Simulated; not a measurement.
`C[Se][SiH3]` + `C[O][SnH]([OH])[Cl]` → `C[O][SnH]([Cl])[O][SiH3]` + `C[SeH]`  (ligand exchange at the Si–Se bond)

Calculated with an electronic-structure code (gas phase, PBE0-D4/def2-TZVP geometries, no zero-point term in ΔE). CBS: MP2 limit from def2 TZ/QZ plus the TZ coupled-cluster correction, frozen cores. DFT in def2-TZVPP. B3LYP here is the variant with VWN-RPA as its local correlation; programs differ in this. Elements past krypton have def2 core potentials. For Se, Sn outer-core shells are correlated without core-valence functions, which leaves a few kJ/mol of doubt a bond. Scalar relativity is left out up to krypton. One conformer a species, not always the lowest.

(1) Is it downhill or uphill in electronic energy at CCSD(T)/CBS, and by how much? (An estimate is asked.)

(2) What do these levels give: B3LYP-D4, ωB97X-V, SCS-MP2/def2-TZVPP, CCSD/def2-TZVPP, HF/def2-QZVPP, CCSD/CBS(def2)? (Estimate.)

Largest T1 diagnostic among the species: 0.013.

Answers

(1) Computed: Downhill: ΔE = -45.9 kJ/mol.

(2) The program gave: B3LYP-D4 -47.7, ωB97X-V -46.7, SCS-MP2/def2-TZVPP -52.6, CCSD/def2-TZVPP -52.3, HF/def2-QZVPP -66.2, CCSD/CBS(def2) -48.4 kJ/mol.

The D4 term adds −3.1 kJ/mol with B3LYP and −2.3 kJ/mol with PBE0; it sums over pairs of atoms, weighted by their polarisabilities, and B3LYP, whose exchange is more repulsive, gets the larger term. In def2-TZVPP, CCSD(T) changes the Hartree–Fock value by +14.0 kJ/mol (the triples alone add +2.5 kJ/mol) and MP2 changes it by +16.9 kJ/mol. From PBE to PBE0 (25 % exact exchange), in def2-TZVPP and without D4, ΔE moves by −5.6 kJ/mol.

Wall times of runs on species here (6 to 13 atoms): PBE0-D4/def2-TZVPP single point (4 runs), 1.5 to 8 s each on 2 threads, plus one NVIDIA H100 GPU for one of the runs; PBE0-D4/def2-TZVP vibrational analysis (2 runs), 43 s to 4 min each on 2 threads. The processor was AMD EPYC 7R13 (where recorded). Some hosts and some GPUs were shared with other jobs. The program was a development build.
